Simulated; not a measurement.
C2H6O2Si can be A, `O/C=C/[SiH2]O`, or B, `C=C[SiH](O)O`.

Program: an electronic-structure code. Geometries: PBE0-D4/def2-TZVP. ΔE: electronic, gas phase. CCSD(T)/CBS is the MP2 limit (def2-TZVPP, def2-QZVPP) plus CCSD(T) − MP2 in def2-TZVPP, frozen cores. DFT in def2-TZVPP. B3LYP here is the variant with VWN-RPA as its local correlation; programs differ in this. One conformer a species, not always the lowest.

(1) Which isomer does CCSD(T)/CBS put lower? Give the gap. (Estimate.)

(2) Give E(B) − E(A) in kcal/mol with ωB97M-V, CCSD/def2-TZVPP, r2SCAN-D4, B3LYP, PBE0-D4, B2PLYP, MP2/def2-TZVPP. (Estimate.)

Largest T1 diagnostic: 0.013.

Answers

(1) The calculation gave: B, by 40.0 kcal/mol.

(2) The program gave: ωB97M-V -38.2, CCSD/def2-TZVPP -39.7, r2SCAN-D4 -36.5, B3LYP -37.0, PBE0-D4 -35.5, B2PLYP -38.4, MP2/def2-TZVPP -40.0. None reverses the order clearly.

From PBE to PBE0 (25 % exact exchange), in def2-TZVPP and without D4, E(B) − E(A) moves by −1.8 kcal/mol.

Wall times of runs on species here (11 atoms): PBE0-D4/def2-TZVPP single point (2 runs), 2.5 to 2.6 s each; CCSD(T)/def2-TZVPP single point (2 runs), 2.3 to 2.5 min each. They ran on 4 threads of Arm Neoverse V1 or Arm Neoverse V2. The hosts were shared with other jobs. The program was a development build.
